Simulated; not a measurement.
ThO2(CO)4 in a box, plane waves

DFT PBE, spin-orbit coupling, plane waves, PAW, molecule in a box. The geometry was relaxed with Gaussian bases (PBE0; Th Stuttgart RSC 1997 with ECP60, O def2-SVP, C def2-SVP).

```yaml
crystal:
  lattice:
    - [16.96, 0.0, 0.0]
    - [0.0, 16.94, 0.0]
    - [0.0, 0.0, 12.36]
  atoms:
    - { symbol: Th, position: [0.49540566, 0.5040856, 0.49997411] }
    - { symbol: O, position: [0.45594104, 0.54331877, 0.63587055] }
    - { symbol: O, position: [0.45594104, 0.54331877, 0.36407767] }
    - { symbol: C, position: [0.67064682, 0.53238135, 0.49997411] }
    - { symbol: O, position: [0.73472111, 0.54945573, 0.49997411] }
    - { symbol: C, position: [0.52552771, 0.66923967, 0.49997411] }
    - { symbol: O, position: [0.51226769, 0.73438843, 0.49997411] }
    - { symbol: C, position: [0.33060908, 0.47269894, 0.49997411] }
    - { symbol: O, position: [0.26533019, 0.48493802, 0.49997411] }
    - { symbol: C, position: [0.46549469, 0.32922314, 0.49997411] }
    - { symbol: O, position: [0.44645165, 0.26564345, 0.49997411] }
basis:
  ecutwfc: 420
  ecutrho_ratio: 4
kpoints:
  mp_grid: { grid: [1, 1, 1] }
hamiltonian:
  xc: pbe
scf:
  occupations: { method: gaussian, width: 0.01 }
output:
  forces: true
  eigenvalues: true
  populations: true
  hubbard: { sites: [{ species: Th, l: f }] }
  write_density: true
  write_potential: true
  elf: true
  volumetric_format: npy
magnetization:
  noncollinear: true
  spin_orbit: true
```

Command:
```sh
dft run input.yaml --threads 4 --pin off --max-ram 8192MiB --backend cpu --events-out ev --progress --plain --runs-dir out
```
It took 86 s on 4 threads of Arm Neoverse N1 (shared host), peak memory 5.4 GiB.

**Question.** How does the SCF go?

**Answer.** 
```
SCF iter   1: F=—  HF=-17721.239088 eV  |F-HF|=—  |Δ(HF+E_count)|=         —  Δρ=3.10e-2
preconditioner: auto → Resta (q_TF=auto, 1.397 Å⁻¹)  ε∞=1.2  [insulator: Δε(μ)=6.064 eV  Ē_g=10.407 eV  σ=0.010 eV  W_gap=1.00  n_
spin=Noncollinear: Resta preconditioning applied to the charge; magnetization (m_x, m_y, m_z) channels mix plain (no charge-respon
SCF iter   2: F=—  HF=-17711.563541 eV  |F-HF|=—  |Δ(HF+E_count)|=    9.68e0  Δρ=1.48e-2
SCF iter   3: F=—  HF=-17710.208862 eV  |F-HF|=—  |Δ(HF+E_count)|=    1.35e0  Δρ=8.32e-3
...
SCF iter   9: F=—  HF=-17709.707822 eV  |F-HF|=—  |Δ(HF+E_count)|=   4.93e-5  Δρ=6.05e-5
SCF iter  10: F=—  HF=-17709.707793 eV  |F-HF|=—  |Δ(HF+E_count)|=   2.91e-5  Δρ=2.42e-5
SCF iter  11: F=—  HF=-17709.707875 eV  |F-HF|=—  |Δ(HF+E_count)|=   8.27e-5  Δρ=7.20e-6
SCF iter  12: F=—  HF=-17709.707875 eV  |F-HF|=—  |Δ(HF+E_count)|=   1.90e-7  Δρ=2.37e-6
SCF iter  13: F=-17709.707875 eV  HF=-17709.707875 eV  |F-HF|=5.25e-8  |Δ(HF+E_count)|=   1.53e-8  Δρ=1.54e-6
```

**Question.** Which levels lie next to the highest filled one (eV, counted from it)?

**Answer.** Filled: -1.70, -1.70, -1.65, -1.65, -0.89, -0.89, -0.59, -0.59, 0.00, 0.00. Empty: 1.41, 1.41, 1.65, 1.65, 1.68, 1.68, 1.81, 1.81.

**Question.** How is the f shell of Th1 filled?

**Answer.** Natural occupations, full = 1; spinor: 0.00, 0.00, 0.02, 0.02, 0.04, 0.04, 0.04, 0.04, 0.09, 0.09, 0.12, 0.12, 0.17, 0.17; in all 0.97 e. Spin moment (0.00, 0.00, 0.00) μB, orbital moment (0.00, 0.00, 0.00) μB.

**Question.** What forces are left at this geometry, relaxed with Gaussian bases (eV/Å)?

**Answer.** 
```
Th   0.43 -0.43  0.00
O   -0.19  0.19  0.50
O   -0.19  0.19 -0.50
C   -1.20 -0.30  0.00
O    1.08  0.27  0.00
C    0.16 -1.04  0.00
O   -0.18  0.99  0.00
C    1.03 -0.14  0.00
O   -0.99  0.17  0.00
C    0.34  1.20  0.00
O   -0.31 -1.09  0.00
```

The forces come from the other functional as well as from the basis.

No frequency check is given that shows the relaxed geometry to be a minimum, and it was reached by following one of several unstable modes of a saddle point.
